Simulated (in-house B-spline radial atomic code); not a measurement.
Radial electron density of neutral seaborgium, [Rn] 5f14 6d4 7s2. Computed with a radial B-spline atomic code at the basis-set limit: scalar-relativistic (X2C) LDA exchange-only, spin-polarised, spherical fractional occupations, Fermi nucleus of rms radius 5.96664 fm.

One-electron X2C: radii and densities carry no picture-change correction, so inner-shell <1/r> comes out high (for 1s by about 2 % at Z = 33, 5 % at 54, 10 % at 75, 30 % at 118) and <r> low.

Columns: r (bohr), 4πr²n(r) (electrons per bohr), bar.

```
0.000189    16.59 ###
0.000238    21.49 ####
0.000301    27.56 ######
0.000381    34.99 #######
0.000481    43.87 #########
0.000607    54.47 ###########
0.000767    67.06 #############
0.000969    81.63 ################
 0.00122    97.85 ####################
 0.00155    116.3 #######################
 0.00196      135 ###########################
 0.00247    152.9 ###############################
 0.00312    168.4 ##################################
 0.00394      179 ####################################
 0.00498    182.3 #####################################
 0.00629      177 ####################################
 0.00795    164.1 #################################
    0.01    148.6 ##############################
  0.0127    138.5 ############################
   0.016    143.8 #############################
  0.0203    168.2 ##################################
  0.0256    200.4 ########################################
  0.0323    218.7 ############################################
  0.0409    206.1 #########################################
  0.0516    177.8 ####################################
  0.0652      173 ###################################
  0.0824    201.9 #########################################
   0.104    212.9 ###########################################
   0.132    172.1 ###################################
   0.166    141.8 #############################
    0.21      159 ################################
   0.265    153.4 ###############################
   0.335    97.67 ####################
   0.423    63.82 #############
   0.535    63.56 #############
   0.676    54.39 ###########
   0.854    36.28 #######
    1.08     22.8 #####
    1.36    13.63 ###
    1.72    7.197 #
    2.18    3.798 #
    2.75    2.198 
    3.47     1.17 
    4.39   0.4782 
    5.54   0.1396 
       7  0.02688 
    8.85 0.003198 
    11.2 0.000215
```

On this grid the curve has 4 maxima, near 0.00498, 0.0323, 0.104, 0.21 bohr.

The 7s up radial function P(r) = rR(r), positive near the nucleus:

| r (bohr) | P |
| --- | --- |
| 0.000189 | 0.0247 |
| 0.000301 | 0.03177 |
| 0.000481 | 0.03993 |
| 0.000767 | 0.04901 |
| 0.00122 | 0.05839 |
| 0.00196 | 0.0667 |
| 0.00312 | 0.07027 |
| 0.00498 | 0.06348 |
| 0.00795 | 0.03856 |
| 0.0127 | -0.008983 |
| 0.0203 | -0.06496 |
| 0.0323 | -0.07784 |
| 0.0516 | 0.009314 |
| 0.0824 | 0.1112 |
| 0.132 | -0.01097 |
| 0.21 | -0.1463 |
| 0.335 | 0.1362 |
| 0.535 | 0.0749 |
| 0.854 | -0.3236 |
| 1.36 | 0.07321 |
| 2.18 | 0.6335 |
| 3.47 | 0.5338 |
| 5.54 | 0.1731 |
| 8.85 | 0.0189 |

The run behind this took 0.29 s of wall time on one thread (processor not recorded).
